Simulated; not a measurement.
Reactions of C$_{3}$H$_{10}$B$_{2}$, SMILES `BCC(B)C`.

Program: an electronic-structure code. Geometries: PBE0-D4/def2-TZVP. ΔE: electronic, gas phase. CBS: MP2 limit from def2 TZ/QZ plus the TZ coupled-cluster correction, frozen cores. This one scheme is used for every species. For As, Ga, Se outer-core shells are correlated without core-valence functions, which leaves a few kJ/mol of doubt a bond. Scalar relativity is left out up to krypton. One conformer a species, not always the lowest.

**Question.** Order these by ΔE at CCSD(T)/CBS, lowest first. (Estimate.)
A. `BCC(B)C` + `C1[SiH2]S1` → `BC1[SiH2]S1` + `BC(C)C`
B. `BCC(B)C` + `N[AsH2]` → `B[AsH]N` + `BC(C)C`
C. `BCC(B)C` + H₂Se → `BC(C)[SeH]` + `BC`
D. `BCC(B)C` + `CC(=O)OBF` → `CB(F)OC(C)=O` + `BCCB`
E. `BCC(B)C` + `C#CNCN` → `C#CN(C)CN` + `BCCB`
F. `BCC(B)C` + `[OH][Ga]([Cl])[O][SiH3]` → `B[O][Ga]([Cl])[O][SiH3]` + `BC(C)C`
G. `BCC(B)C` + `C[SiH2]N` → `BN[SiH2]C` + `BC(C)C`

**Answer.** G (-121.7 kJ/mol), F (-110.8 kJ/mol), D (-49.4 kJ/mol), A (-20.6 kJ/mol), B (+0.7 kJ/mol), C (+11.5 kJ/mol), E (+19.7 kJ/mol).

Largest T1 diagnostic: 0.015, for `CC(=O)OBF`.

Wall-clock times of runs on species here: PBE0-D4/def2-TZVP vibrational analysis (12 runs), 4.5 s to 5.3 min each. They ran on 2 to 4 threads of various AMD EPYC, Arm Neoverse and Intel Xeon processors (where recorded), plus one NVIDIA H100 GPU for one of the runs. Some shared hosts and GPUs; development build.
